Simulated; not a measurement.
Values are calculated unless marked as measured or tabulated.
Species: Cm LVIII. Configuration: [Kr] 4d3. Code: a radial shooting solver on a logarithmic mesh with Libxc functionals. Model: scalar-relativistic Kohn-Sham, r2SCAN, spin-polarised, spherical densities, finite nucleus; open shells are filled with parallel spins first (spin-orbit coupling, left out, can overturn this in heavy ions); meta-GGA in the generalised Kohn-Sham scheme; Fermi nuclear charge, rms radius 5.8153 fm.

Normalised radial functions P(r) = r R(r), r in bohr:

r          4s down  4p down  4d down
0.0009424   0.3575   0.0136   0.0001
0.001198    0.4114   0.0199   0.0001
0.001523    0.4689   0.0290   0.0003
0.001921    0.5258   0.0417   0.0005
0.002442    0.5824   0.0606   0.0009
0.003104    0.6311   0.0877   0.0017
0.003914    0.6627   0.1247   0.0032
0.004976    0.6684   0.1780   0.0059
0.006326    0.6321   0.2509   0.0110
0.007978    0.5418   0.3444   0.0199
0.01014     0.3761   0.4673   0.0364
0.01289     0.1285   0.6146   0.0655
0.01626    -0.1810   0.7691   0.1137
0.02067    -0.5368   0.9138   0.1960
0.02628    -0.8500   0.9933   0.3262
0.03314    -0.9980   0.9402   0.5110
0.04212    -0.8591   0.6757   0.7659
0.05355    -0.3466   0.1597   1.0592
0.06753     0.4238  -0.5137   1.3041
0.08585     1.1851  -1.1598   1.3762
0.1091      1.4132  -1.3784   1.0863
0.1387      0.7417  -0.8470   0.3284
0.175      -0.5931   0.3229  -0.7283
0.2224     -1.9018   1.6249  -1.7405
0.2828     -2.2879   2.2149  -2.1429
0.3566     -1.6965   1.8337  -1.7747
0.4533     -0.7829   0.9611  -0.9816
0.5763     -0.2127   0.3039  -0.3424
0.7268     -0.0330   0.0565  -0.0730
0.9239     -0.0022   0.0048  -0.0075

4s down: eigenvalue -4356.9 eV, 3 radial nodes at r = 0.0143, 0.0598, 0.159 bohr, <r> = 0.276 bohr, 90 % of the charge inside 0.391 bohr. 4p down: eigenvalue -3903.0 eV, 2 radial nodes at r = 0.0568, 0.165 bohr, <r> = 0.291 bohr, 90 % of the charge inside 0.414 bohr. 4d down (empty): eigenvalue -3510.3 eV, 1 radial node at r = 0.150 bohr, <r> = 0.288 bohr, 90 % of the charge inside 0.419 bohr.

The run behind this took 0.17 s on one thread (processor not recorded).
